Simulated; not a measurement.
`CB(F)I` + `C[SeH]` → `C[Se]B(C)F` + HI at 400 K and 1 bar (ligand exchange at a B–I bond).

Calculated with an electronic-structure code (gas phase, PBE0-D4/def2-TZVP geometries, no zero-point term in ΔE). CCSD(T)/CBS adds triple-zeta CCSD(T) − MP2 to the extrapolated MP2 energy (def2 sets, frozen cores). Elements past krypton have def2 core potentials. For I, Se outer-core shells are correlated without core-valence functions, which leaves a few kJ/mol of doubt a bond. Scalar relativity is left out up to krypton. One conformer a species, not always the lowest.

```csv
species,CCSD(T)/CBS energy (Eh),H − E (kJ/mol),S (J/(mol·K))
`CB(F)I`,-461.98270,139.1,356.1
`C[SeH]`,-2441.15625,135.4,284.5
`C[Se]B(C)F`,-2605.10413,248.2,404.3
HI,-298.03592,25.7,215.0
```

H − E and S are ideal-gas, rigid-rotor, harmonic terms from PBE0-D4/def2-TZVP, for one conformer and one mirror image of each species. 1 Eh = 2625.50 kJ/mol, R = 8.31446 J/(mol·K).

Problem. By hand: ΔE, ΔH, ΔS and ΔG.

Solution. ΔE = (-2605.10413) + (-298.03592) − (-461.98270) − (-2441.15625) = -0.00110 Eh = -2.9 kJ/mol. Δ(H − E) = 248.2 + 25.7 − 139.1 − 135.4 = -0.6, so ΔH = -3.5 kJ/mol. ΔS = 404.3 + 215.0 − 356.1 − 284.5 = -21.3 J/(mol·K). ΔG = -3.5 − 400 × (-21.3)/1000 = 5.0 kJ/mol.

Problem. By hand: the equilibrium constant, and the temperature at which ΔG would vanish if ΔH and ΔS stayed fixed.

Solution. log₁₀ K = −ΔG/(RT ln 10) = -0.7. ΔG = 0 at ΔH/ΔS = 164 K, though so small a ΔH makes that figure unsure.

TΔS isn't small against ΔH here. The sign of ΔG lies within the doubt. A doubt of 5 kJ/mol in ΔE shifts log₁₀ K by 0.7 here. Other conformers and mirror images would add mixing entropy, several J/(mol·K) or more a flexible species. Modes under 60 cm⁻¹, often nearly free rotors, make the harmonic entropy too high. These are equilibria of isolated gas molecules and say nothing of rates. Largest T1 diagnostic: 0.011 (customary marks: 0.02 for closed shells, 0.045 for open ones).

Wall-clock times of runs on species here (2 to 11 atoms): PBE0-D4/def2-TZVP relaxation (4 runs), 2 s to 2.2 min each; PBE0-D4/def2-TZVP vibrational analysis (4 runs), 3.6 s to 5.4 min each. They ran on 2 to 4 threads (processor not recorded). The program was a development build.
